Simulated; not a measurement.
`C[SiH](C)CCl` and `C[SiH](C)OP` differ in one atom or group.

PBE0-D4/def2-TZVP geometries, multiplicity 1. Each molecule was computed in one conformer, which needn't be the lowest.

```tsv
property	`C[SiH](C)CCl`
size of the dipole moment (PBE/def2-TZVPP) / D	1.27
HOMO energy (ωB97M-V/def2-TZVPP) / eV	-10.10
HOMO–LUMO gap (ωB97M-V/def2-TZVPP) / eV	12.39
HOMO–LUMO gap (B3LYP/def2-TZVPP) / eV	7.83
size of the dipole moment (B3LYP/def2-TZVPP) / D	1.37
HOMO energy (PBE0/def2-TZVPP) / eV	-7.85
```

Q: What does the change do to each property? (An estimate is asked.)

A: Computed: 
| property | `C[SiH](C)OP` | shift |
| --- | --- | --- |
| size of the dipole moment (PBE/def2-TZVPP) / D | 1.01 | -0.26 |
| HOMO energy (ωB97M-V/def2-TZVPP) / eV | -9.25 | 0.85 |
| HOMO–LUMO gap (ωB97M-V/def2-TZVPP) / eV | 11.04 | -1.35 |
| HOMO–LUMO gap (B3LYP/def2-TZVPP) / eV | 6.53 | -1.30 |
| size of the dipole moment (B3LYP/def2-TZVPP) / D | 0.88 | -0.49 |
| HOMO energy (PBE0/def2-TZVPP) / eV | -7.00 | 0.85 |

With PBE0 the HOMO rises by 0.85 eV and the LUMO falls by 0.53 eV, so the gap narrows by about 1.38 eV. PBE moves the HOMO by 0.74 eV and ωB97M-V by 0.85 eV. Dipoles are sizes alone; their direction can turn.

B3LYP here is the variant with VWN-RPA as its local correlation; programs differ in this.

Positive LUMOs are unbound, so they and the gaps depend on the basis.

Wall-clock times of runs on species here (14 atoms): PBE0-D4/def2-TZVPP single point (2 runs), 3.9 to 15 s each; wB97M-V/def2-TZVPP single point (2 runs), 12 to 31 s each; PBE0-D4/def2-TZVP relaxation (2 runs), 27 to 64 s each. They ran on 4 threads of AMD EPYC 9R14 or Intel Xeon at 2.6 GHz. The hosts were shared with other jobs. The program was a development build.
